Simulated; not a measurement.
`OC(F)(S)[SiH2]Cl` + `CO[SiH](F)SC` → `CO[SiH](F)S[SiH2]Cl` + `CC(O)(F)S`  (formal exchange of groups at the Si–C bond)

Isolated molecules relaxed with PBE0-D4/def2-TZVP; ΔE leaves out vibrations. CCSD(T)/CBS is the MP2 limit (def2-TZVPP, def2-QZVPP) plus CCSD(T) − MP2 in def2-TZVPP, frozen cores. Functionals use def2-TZVPP. B3LYP here is the variant with VWN-RPA as its local correlation; programs differ in this. One conformer a species, not always the lowest.

(1) Is it downhill or uphill in electronic energy at CCSD(T)/CBS, and by how much? (An estimate is asked.)

(2) What do these levels give: PBE-D4, r2SCAN-D4, B3LYP-D4, B2PLYP, r2SCAN, PBE0, SCS-MP2/def2-TZVPP, CCSD(T)/def2-TZVPP, MP2/def2-QZVPP, HF/CBS(def2), MP2/CBS(def2), CCSD/CBS(def2)? (Best estimate.)

Largest T1 diagnostic among the species: 0.012.

## Answers

(1) Computed: Downhill: ΔE = -133.6 kJ/mol.

(2) The program gave: PBE-D4 -123.6, r2SCAN-D4 -133.8, B3LYP-D4 -125.6, B2PLYP -129.9, r2SCAN -133.8, PBE0 -131.9, SCS-MP2/def2-TZVPP -134.8, CCSD(T)/def2-TZVPP -133.3, MP2/def2-QZVPP -138.4, HF/CBS(def2) -142.1, MP2/CBS(def2) -138.6, CCSD/CBS(def2) -134.9 kJ/mol.

From PBE to PBE0 (25 % exact exchange), in def2-TZVPP and without D4, ΔE moves by −8.5 kJ/mol. In def2-TZVPP, CCSD(T) changes the Hartree–Fock value by +8.9 kJ/mol (the triples alone add +1.3 kJ/mol) and MP2 changes it by +3.9 kJ/mol.

Wall times of runs on species here (10 to 13 atoms): PBE-D4/def2-TZVPP single point (4 runs), 1.9 to 7 s each on 2 to 4 threads, plus one NVIDIA H100 GPU for 2 of the runs; CCSD(T)/def2-TZVPP single point (4 runs), 13 s to 4.9 min each on 2 to 4 threads, plus one NVIDIA H100 GPU for 2 of the runs. They ran on AMD EPYC 7R13 or Arm Neoverse V2. The hosts and some GPUs were shared, and the program was a development build.
